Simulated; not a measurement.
mer-MnBr3(py)3 (C₁₅H₁₅Br₃MnN₃). Total charge 0; quintet. Geometry r2SCAN-D4/def2-SVP; atoms count from 1.

```csv
atom,x (Å),y (Å),z (Å)
Br1,-2.405,-0.707,-0.899
Br2,2.030,-1.274,1.171
Br3,-0.655,-3.429,0.469
C4,0.726,1.764,0.853
C5,0.989,3.126,0.711
C6,0.716,3.742,-0.512
C7,0.178,2.972,-1.544
C8,-0.079,1.621,-1.314
C9,-2.031,0.472,2.340
C10,-2.658,0.755,3.553
C11,-2.310,0.003,4.677
C12,-1.347,-1.000,4.542
C13,-0.765,-1.210,3.292
C14,1.946,-0.921,-2.279
C15,2.571,-1.209,-3.492
C16,1.918,-2.046,-4.399
C17,0.665,-2.559,-4.057
C18,0.110,-2.212,-2.824
Mn19,-0.207,-1.089,0.150
N20,0.196,1.029,-0.140
N21,-1.100,-0.485,2.213
N22,0.738,-1.407,-1.954
H23,0.959,1.226,1.775
H24,1.411,3.683,1.550
H25,0.920,4.807,-0.657
H26,-0.054,3.406,-2.520
H27,-0.537,0.984,-2.076
H28,-2.291,1.012,1.423
H29,-3.411,1.546,3.607
H30,-2.787,0.192,5.644
H31,-1.047,-1.619,5.392
H32,-0.004,-1.981,3.132
H33,2.430,-0.295,-1.521
H34,3.556,-0.789,-3.711
H35,2.382,-2.300,-5.357
H36,0.118,-3.223,-4.731
H37,-0.870,-2.585,-2.508
```

Single mean-field runs in def2-TZVP are fitted with def2-universal-jkfit. The charge 0 quintet is spin-contaminated (final ⟨S²⟩ up to 6.19, 6.00 for a pure state).

**Question.** Estimate the Mulliken populations of the heavy atoms from the PBE0/def2-TZVP orbitals of the program.

**Answer.** 
```csv
atom,charge (e),spin (α − β),d electrons
Br1,-0.42,-0.08,–
Br2,-0.42,-0.08,–
Br3,-0.36,-0.11,–
C4,-0.02,0.01,–
C5,-0.11,-0.01,–
C6,-0.12,0.01,–
C7,-0.11,-0.01,–
C8,-0.02,0.01,–
C9,-0.01,0.01,–
C10,-0.10,0.00,–
C11,-0.12,0.00,–
C12,-0.10,0.00,–
C13,0.00,0.01,–
C14,-0.01,0.01,–
C15,-0.10,0.00,–
C16,-0.12,0.00,–
C17,-0.10,0.00,–
C18,0.00,0.01,–
Mn19,0.40,4.28,5.26
N20,-0.09,-0.07,–
N21,-0.16,0.00,–
N22,-0.16,0.00,–
```
Mulliken values depend strongly on the basis.

**Question.** Where does the spin sit?

**Answer.** Summed by element: Br -0.28, C 0.06, Mn 4.28, N -0.07, H 0.02, of 4 unpaired in all. Largest on single atoms: Mn19 4.28, Br3 -0.11, Br1 -0.08.

**Question.** And the Mayer bond orders between heavy atoms (over 0.3)?

**Answer.** Br1–Mn19 0.82 (2.47 Å); Br2–Mn19 0.82 (2.47 Å); Br3–Mn19 0.90 (2.40 Å); Mn19–N20 0.40 (2.18 Å); C4–C5 1.43 (1.39 Å); C4–N20 1.37 (1.34 Å); C5–C6 1.44 (1.40 Å); C6–C7 1.44 (1.40 Å); C7–C8 1.43 (1.39 Å); C8–N20 1.37 (1.34 Å); C9–C10 1.44 (1.39 Å); C9–N21 1.36 (1.34 Å); C10–C11 1.44 (1.40 Å); C11–C12 1.44 (1.40 Å); C12–C13 1.44 (1.40 Å); C13–N21 1.38 (1.34 Å); C14–C15 1.44 (1.39 Å); C14–N22 1.36 (1.34 Å); C15–C16 1.44 (1.40 Å); C16–C17 1.44 (1.40 Å); C17–C18 1.44 (1.40 Å); C18–N22 1.38 (1.34 Å).
